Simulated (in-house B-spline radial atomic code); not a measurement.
**Lr⁺: [Rn] 5f14 7s1 9d1 (an excited or competing configuration)**

Method: Dirac-Hartree-Fock, average of configuration, Fermi nucleus of rms radius 5.94651 fm. Calculated with a radial B-spline atomic code at the basis-set limit.

Effective charges: Z_r = [3n² - l(l+1)]/(2<r>) from the radius, Z_e = n√(-2ε) from the energy, and Slater's rules. Values are occupation-weighted means over j. An effective charge above Z reflects the relativistic contraction of the inner shells.

| shell | electrons | ε (eV) | <r> (bohr) | Z_r | Z_e | Slater |
| --- | --- | --- | --- | --- | --- | --- |
| 1s | 2 | -154200 | 0.01143 | 131.22 | 106.46 | 102.70 |
| 2s | 2 | -30349 | 0.04703 | 127.58 | 94.46 | 98.85 |
| 2p | 6 | -24813 | 0.04526 | 110.46 | 85.41 | 98.85 |
| 3s | 2 | -8033.9 | 0.1233 | 109.52 | 72.90 | 91.75 |
| 3p | 6 | -6493.1 | 0.129 | 96.89 | 65.54 | 91.75 |
| 3d | 10 | -5073.3 | 0.1203 | 87.32 | 57.93 | 81.85 |
| 4s | 2 | -2237.1 | 0.2655 | 90.40 | 51.29 | 75.25 |
| 4p | 6 | -1721.8 | 0.2879 | 79.89 | 45.00 | 75.25 |
| 4d | 10 | -1190.5 | 0.3005 | 69.87 | 37.42 | 63.85 |
| 4f | 14 | -708.95 | 0.2896 | 62.16 | 28.87 | 52.45 |
| 5s | 2 | -553.03 | 0.54 | 69.45 | 31.88 | 45.35 |
| 5p | 6 | -382.28 | 0.6083 | 60.00 | 26.50 | 45.35 |
| 5d | 10 | -196.93 | 0.708 | 48.73 | 19.02 | 31.85 |
| 6s | 2 | -98.317 | 1.19 | 45.38 | 16.13 | 13.35 |
| 6p | 6 | -53.958 | 1.482 | 35.77 | 11.95 | 13.35 |
| 5f | 14 | -35.384 | 0.9759 | 32.28 | 8.06 | 20.45 |
| 7s | 1 | -19.069 | 3.119 | 23.56 | 8.29 | 4.20 |
| 9d | 1 | -1.7763 | 21.63 | 5.48 | 3.25 | 2.00 |

The least bound orbital is 9d5/2 at -1.767 eV, and it is also the most diffuse (<r> = 21.75 bohr).

Spin-orbit splittings of the orbital energies (j = l + 1/2 above j = l - 1/2 when positive): 2p 6836 eV, 3p 1634 eV, 3d 304.4 eV, 4p 454.4 eV, 4d 79.62 eV, 4f 22.26 eV, 5p 119.4 eV, 5d 18.05 eV, 6p 20.7 eV, 5f 2.906 eV, 9d 0.0233 eV.

For the 1s electron the small component carries 16.7 % of the norm, the zero-frequency Breit interaction raises the level by 766.1 eV, self-energy by 565.1 eV, and vacuum polarisation lowers it by 169.1 eV.

Time and hardware: the run behind this took 6.2 s of wall time on one thread (processor not recorded).
